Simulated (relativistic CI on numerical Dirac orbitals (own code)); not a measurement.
Calculated at this level of theory: Dirac-Coulomb-Breit CI, KLI orbitals optimised for each configuration, a model potential for QED, unscaled Slater integrals (own radial code, finite nucleus).

CI space (outside the closed core [Ar] 3d10): 4s2.4p6.4d6, 4s2.4p6.4d5.4f, 4s2.4p5.4d7, 4s2.4p5.4d6.4f, 4s.4p6.4d7, 4s.4p6.4d6.4f, 4s2.4p6.4d5.5s, 4s2.4p6.4d4.4f.5s, 4s2.4p6.4d5.5d, 4s2.4p6.4d5.6s, 4s.4p6.4d6.5s, 4p6.4d8, 4p5.4d9, 4p5.4d8.4f, 4s2.4p6.4d4.5s2, 4s2.4p6.4d3.4f.5s2, 4s2.4p5.4d4.4f.5s2, 4s.4p6.4d4.4f.5s2. Double excitations out of closed p, d and f shells are left out; levels of such configurations are missing from the list, as are those of other unlisted configurations, and high levels can miss mixing partners.

At this charge energies of transitions that change n are usually good to better than 1 %, and those within a shell (Δn = 0) to a few per cent.

Outline of the computed level scheme of Db LXIV. Lowest level of each configuration: 4s2.4p6.4d6 3F_4 at 0.000 eV; 4s2.4p6.4d5.4f 3H°_4 at 338.523 eV; 4s2.4p5.4d7 5G°_6 at 402.067 eV.

Some strong electric-dipole decays among the lowest 45 levels: 4s2.4p6.4d5.4f 3G°_5 → 4s2.4p6.4d6 3F_4 (3.2e+11 s⁻¹); 4s2.4p6.4d5.4f 3F°_3 → 4s2.4p6.4d6 3P_2 (2.2e+11 s⁻¹); 4s2.4p6.4d5.4f 3D°_2 → 4s2.4p6.4d6 3P_2 (9.4e+10 s⁻¹); 4s2.4p6.4d5.4f 3F°_4 → 4s2.4p6.4d6 3F_4 (6.9e+10 s⁻¹); 4s2.4p6.4d5.4f 3F°_3 → 4s2.4p6.4d6 3F_4 (3.4e+10 s⁻¹); 4s2.4p6.4d5.4f 3H°_4 → 4s2.4p6.4d6 3F_4 (1.3e+10 s⁻¹).

LS names give the leading component of a level, which can be under half, so a name can repeat, a term be missing and a line seem to break the LS rules.

Time and hardware: the calculation behind this took 13 s (wall time) on one thread of Intel Xeon Platinum 8375C (Ice Lake). The host was shared, so the time is rough.
